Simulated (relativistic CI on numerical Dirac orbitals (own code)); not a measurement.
Radial Dirac CI calculation of Sc³⁺.

Command:

```sh
python run_levels.py task.json out
```

Input:

```
atom Sc  Z=21  charge=3  electrons=18
nucleus A=45  rms_radius_fm=3.5459
hamiltonian dirac-coulomb  breit=off  qed=on  c_scale=1
orbitals kli  potential=per-configuration
slater_scale 1
correlation none
mixing on
grid step=0.0125 r_max=25.7
scf mixing=0.4 start=green max_iterations=150 tolerance=2e-08 node_fill=0.05
configurations
  [Ne] 3s2 3p6
  [Ne] 3s2 3p5 3d
end
```

Output:

```
SCF 1: [Ne] 3s2 3p6
 iter      energy (Ha)   residual   last orbital (Ha)
    1      -756.797027   1.58e+00     -4.02162
    2      -760.856825   6.98e-01     -3.15581
    3      -761.845049   3.71e-02     -2.63999
    4      -761.849776   3.87e-02     -2.72157
    5      -761.852505   3.46e-03     -2.69336
    6      -761.852519   1.81e-04     -2.68659
    7      -761.852522   4.16e-05     -2.68678
    8      -761.852524   1.53e-06     -2.68686
    9      -761.852524   5.41e-07     -2.68686
   10      -761.852524   5.41e-09     -2.68686
SCF 2: [Ne] 3s2 3p5 3d
 iter      energy (Ha)   residual   last orbital (Ha)
    1      -755.491093   1.59e+00     -2.61522
    2      -759.692442   6.89e-01     -1.84164
    3      -760.647451   3.89e-02     -1.45702
    4      -760.655917   2.94e-02     -1.50394
    5      -760.657781   2.91e-03     -1.49544
    6      -760.657797   8.60e-05     -1.49075
    7      -760.657799   3.12e-05     -1.49080
    8      -760.657801   1.62e-06     -1.49075
    9      -760.657801   1.24e-06     -1.49075
   10      -760.657801   1.46e-08     -1.49075
orbital energies (Ha): 1s -163.0307  2s -19.0944  2p1/2 -16.0426  2p3/2 -15.8720  3s -3.4950  3p1/2 -2.7063  3p3/2 -2.6869
configuration averages (Ha): Dirac-Coulomb, Breit, QED
  3p6                           -761.852524    0.000000    0.149356
  3p5 3d                        -760.657801    0.000000    0.149389
levels: no., configuration, term, J, E (cm-1), weight
   1 3p6                    1S   0                0.0  1.00
   2 3p5 3d                 3P*  0           236003.9  1.00
   3 3p5 3d                 3P*  1           236744.0  1.00
   4 3p5 3d                 3P*  2           238244.1  1.00
   5 3p5 3d                 3F*  4           247443.1  1.00
   6 3p5 3d                 3F*  3           248928.8  0.99
   7 3p5 3d                 3F*  2           250277.7  0.99
   8 3p5 3d                 3D*  3           267931.2  0.82
   9 3p5 3d                 1D*  2           268340.8  0.57
  10 3p5 3d                 3D*  1           269363.5  1.00
  11 3p5 3d                 3D*  2           269722.8  0.57
  12 3p5 3d                 1F*  3           271168.3  0.82
  13 3p5 3d                 1P*  1           367497.5  1.00
lowest total energy -761.703168 Ha
end: converged
```

Against the reference input this run has: Breit term off. The reference run ends at -761.477117 Ha with Breit and QED terms.

With so few configurations and no correlation, terms lie too far apart (by 10 to 50 % or more near neutrality), their order can be wrong, and levels of other configurations are missing.
